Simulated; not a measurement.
nido-2,3-C2B4H8 (SiH3 for H, site d on B) (C₂H₁₀B₄Si). The state is a singlet with charge 0. Geometry PBE-D4/def2-SVP, basis def2-TZVP.

| run | HOMO (eV) | LUMO (eV) |
| --- | --- | --- |
| A | -6.87 | -1.85 |
| B | -6.73 | -1.65 |
| C | -7.75 | -0.71 |
| D | -6.91 | -1.45 |
| E | -8.96 | 0.42 |

Q: The runs used CAM-B3LYP, LDA (SPW92), PBE, PBE0, r2SCAN. Estimate which is which.

A: A LDA (SPW92) (0 % exact exchange); B PBE (0 % exact exchange); C PBE0 (25 % exact exchange); D r2SCAN (0 % exact exchange); E CAM-B3LYP (range-separated). Exact exchange lowers occupied and raises empty levels; among semilocal functionals meta-GGAs tend to open the gap a little, and such runs are hard to tell apart. The gap grows from 5.02 eV (LDA (SPW92)) to 9.38 eV (CAM-B3LYP).

Time and hardware: 5 timed runs behind this (inputs of 17 atoms) took 2.4 to 8 s of wall time each (median 7 s), on 4 threads of Arm Neoverse V1. The hosts were shared, so the times are rough. The program was a development build.
